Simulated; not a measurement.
# A basis-limit estimate, worked out

An elementary step of CH8OSSi, closed shell (CH₆OSSi ([CH3][O][SiH2][SH]) + H₂ → CH₆OSi ([CH3][O][SiH3]) + H₂S; Si–S, H–H broken or loosened, Si–H, S–H formed or tightened). “Start” and “end” are the PBE0-D4/def2-TZVP structures reached by relaxing down either side of its saddle point, with the molecules still in contact.

Program: an electronic-structure code. Basis: def2-TZVPP and def2-QZVPP. Cores are frozen in the correlated methods.

Energies in eV:

| quantity | end | start |
| --- | --- | --- |
| Hartree–Fock, triple zeta (X = 3) | -21876.55697 | -21876.87284 |
| Hartree–Fock, quadruple zeta (X = 4) | -21877.28489 | -21877.60371 |
| MP2 correlation, X = 3 | -20.13160 | -20.34518 |
| MP2 correlation, X = 4 | -21.67309 | -21.91379 |
| CCSD(T) correlation, X = 3 | -22.53635 | -22.66225 |

Task: Work out the step energy at the basis limit: extrapolate Hartree–Fock as E(X) = E∞ + A exp(−7.88 √X) and the MP2 correlation as E(X) = E∞ + B X^−2.97 (the exponents that Neese and Valeev fitted for def2-TZVPP and QZVPP), then add CCSD(T) − MP2 in triple zeta.

Result: Each step is linear, so take the differences first (end − start): Hartree–Fock 0.31587 (X = 3) and 0.31882 (X = 4); MP2 correlation 0.21358 and 0.24070; CCSD(T) correlation 0.12590.
Two points give E∞ = E(4) + w [E(4) − E(3)], with w = 1/(exp(7.88 (2 − √3)) − 1) = 0.1377 for Hartree–Fock and w = 1/((4/3)^2.97 − 1) = 0.7407 for the correlation.
Hartree–Fock: 0.31882 + 0.1377 × 0.00295 = 0.3192 eV.
MP2 correlation: 0.24070 + 0.7407 × 0.02712 = 0.2608 eV.
CCSD(T) − MP2: 0.12590 − 0.21358 = -0.0877 eV.
Sum: 0.3192 + 0.2608 + (-0.0877) = 0.4923 eV, or 11.35 kcal/mol. Plain CCSD(T) in triple zeta gives 0.4418 eV, so the larger basis shifts the result by 0.0505 eV.

T1 diagnostic: at most 0.013.

Labels in which every atom is bracketed show which atoms are joined, not bond orders.

For scale, one of the runs: CCSD(T)/def2-TZVPP, 258 basis functions, launched by `dft run in.yaml --threads 4 --pin off --events-out ev --progress --plain --max-ram 9574MiB`. Time: 2.8 min of wall clock on 4 CPU threads of an Arm Neoverse V1; the host was shared. Peak host memory: 5.7 GiB.
